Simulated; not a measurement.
Reaction: HgCl2 (SMILES [Cl][Hg][Cl]) → HgCl2+ (parent SMILES [Cl][Hg][Cl], doublet) + e-
Each species at its own B3LYP-D3(BJ)/def2-TZVP minimum.

Total energies in hartree. Open shells are spin-unrestricted; no spin-orbit coupling. Cores are frozen in correlated methods (noble-gas shells, and filled d and f shells in the p block). Past Kr the def2 sets carry scalar-relativistic core potentials. The spin of Cl2Hg+ (parent SMILES [Cl][Hg][Cl], doublet) was assumed, and its reference is the lowest Hartree-Fock solution found. Another solution, higher in Hartree-Fock, lies lower in CCSD(T)/def2-SVP (-1071.4607 against -1071.4573 hartree). The cation's CCSDT(Q) step is therefore large partly because it makes up for a poor reference (largest single amplitude 0.70), and the ionisation energy is less certain than its digits suggest.

```csv
species,HF/def2-TZVPP,CCSD(T)/def2-TZVPP,HF/def2-QZVPP,CCSD(T)/def2-QZVPP,CCSD(T)/def2-SVP,CCSDT(Q)/def2-SVP
1: HgCl2 (SMILES [Hg]([Cl])[Cl]),-1071.62240,-1072.45393,-1071.64929,-1072.54794,-1071.86004,-1071.86151
"2: HgCl2+ (parent SMILES [Hg]([Cl])[Cl], doublet)",-1071.23872,-1072.03579,-1071.26658,-1072.12424,-1071.45726,-1071.46664
```

**Question.** Work out the adiabatic ionisation energy (electronic) in eV: take Hartree-Fock from def2-QZVPP, extrapolate the CCSD(T) correlation energy as X^-3 (X = 3, 4), and add CCSDT(Q) - CCSD(T) in def2-SVP. 1 hartree = 27.211 eV.

**Answer.** 
Species 1: correlation (64·(-0.89865) - 27·(-0.83153))/37 = -0.94763; step -0.00147; E1 = -1071.64929 + (-0.94763) + (-0.00147) = -1072.59839
Species 2: correlation (64·(-0.85766) - 27·(-0.79707))/37 = -0.90187; step -0.00938; E2 = -1071.26658 + (-0.90187) + (-0.00938) = -1072.17783
-1·E1 +1·E2 = 0.42056 hartree = 11.44 eV.
